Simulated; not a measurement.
Reactions of H5NO2Si (`N[SiH](O)O`).

Isolated molecules relaxed with PBE0-D4/def2-TZVP; ΔE leaves out vibrations. CBS: MP2 limit from def2 TZ/QZ plus the TZ coupled-cluster correction, frozen cores. Small cases extrapolate CCSD(T) itself. DFT in def2-TZVPP. Open shells (•) are unrestricted, without spin–orbit coupling. Spin–orbit coupling would lower the free atoms: a little for O, Si. One conformer a species, not always the lowest.

```tsv
reaction	r2SCAN-D4 (kJ/mol)	MP2/CBS(def2) (kJ/mol)	PBE0-D4 (kJ/mol)	CCSD(T)/CBS(def2) (kJ/mol)
`N[SiH](O)O` + `N[Si](F)(F)F` → `O[SiH](O)N[Si](F)(F)F` + NH₃	-15	-13	-15	-14
`N[SiH](O)O` + `NC[SiH](N)O` → `N[SiH](O)[Si](N)(O)O` + CH₃NH₂	7	16	1	12
`N[SiH](O)O` + `C#C[SiH2]N` → `N[SiH2]C#C[SiH](N)O` + H₂O	71	66	64	69
`N[SiH](O)O` → 5 H• + N• + 2 O• + Si•	3362	3469	3329	3396
`N[SiH](O)O` → H• + `N[SiH]([O])O`•	503	557	507	534
`N[SiH](O)O` + `N[SiH](F)S` → `N[Si@H](F)S[Si@@H](N)O` + H₂O	30	27	21	32
`N[SiH](O)O` + `CO[Si](F)(F)F` → `O[SiH](O)O[Si](F)(F)F` + CH₃NH₂	-80	-83	-79	-82
`N[SiH](O)O` → H• + `N[Si](O)O`•	398	414	400	425
`N[SiH](O)O` + `N[SiH](O)Cl` → `O[SiH](O)N[SiH](O)Cl` + NH₃	-17	-16	-18	-17
`N[SiH](O)O` + CH₃NH₂ → `CN[SiH](O)O` + NH₃	-3	-5	-4	-4
```

Largest T1 diagnostic: 0.015, for `N[SiH]([O])O`•.

Extrapolated directly: `N[SiH](O)O` → 5 H• + N• + 2 O• + Si•; `N[SiH](O)O` → H• + `N[SiH]([O])O`•.

Wall-clock times of runs on species here: PBE0-D4/def2-TZVP vibrational analysis (12 runs), 0.8 s to 4.2 min each. They ran on 2 to 4 threads of various AMD EPYC, Arm Neoverse and Intel Xeon processors (where recorded), plus one NVIDIA H100 GPU for 2 of the runs. Some shared hosts and GPUs; development build.
